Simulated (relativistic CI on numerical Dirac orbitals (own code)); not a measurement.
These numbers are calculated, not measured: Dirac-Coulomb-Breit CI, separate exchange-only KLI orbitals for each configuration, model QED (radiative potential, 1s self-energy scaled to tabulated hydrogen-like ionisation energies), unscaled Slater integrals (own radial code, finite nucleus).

The strongest absorption lines from the ground level of an ion, among the configurations computed and to levels below about 593 eV (vacuum wavelength in Å, gf): 27.047 (2.3), 33.374 (6.7), 33.684 (2), 35.071 (2.2), 52.166 (7.6), 58.890 (2.1), 60.340 (3.8), 61.714 (2.4).

Question: Which ion is it?
A. No XXXIV
B. Hs XL
C. Rg XLIII
D. Hs XXXVIII

Answer: B. Hs XL has 69 electrons and the ground level 5s²5p⁶5d ²D3/2; the strongest line goes to 5s²5p⁶5f ²F°5/2. The pattern of lines fixes the number of electrons, and along that sequence the line energies rise steadily with the charge (about as its square where n changes within one kind of shell, about linearly where n is kept but much faster in heavy ions where fine structure, which grows about as Z⁴, sets the gap, and irregularly where shells cross), which fixes Z. Configurations outside the model, such as inner-shell arrays, can give stronger lines. At this charge energies of transitions that change n are usually good to better than 1 %, and those within a shell (Δn = 0) to a few per cent.

LS names give the leading component of a level, which can be under half, so a name can repeat, a term be missing and a line seem to break the LS rules.

Run time: the calculation behind this took 2.1 s on one thread of Arm Neoverse V1. The host was shared, so the time is rough.
